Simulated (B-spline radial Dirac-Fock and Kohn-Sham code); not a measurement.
**X-ray emission lines of Bk**

System: the free berkelium atom, configuration 1s2 2s2 2p6 3s2 3p6 3d10 4s2 4p6 4d10 4f14 5s2 5p6 5d10 5f9 6s2 6p6 7s1 7p1 (an excited configuration).

These are calculated numbers from a B-spline atomic structure program; the model is relaxed Dirac-Fock hole states (ΔSCF) with Breit and QED corrections and a finite nucleus. A line energy is the difference of two single-hole energies; the list is a selection of electric-dipole transitions between resolved j subshells. Correlation and solid-state effects are left out.

```csv
line,energy (keV),wavelength (Å)
Kβ2',130.295,0.095156
Kβ2'',129.981,0.095386
Kβ1,126.565,0.097961
Kβ3,125.402,0.098869
Kα1,112.115,0.11059
Kα2,107.179,0.11568
Lγ4,25.016,0.49562
Lγ6,24.235,0.51159
Lγ3,24.012,0.51634
Lγ2,23.698,0.52318
Lγ1,23.411,0.52960
Lγ5,22.616,0.54823
```
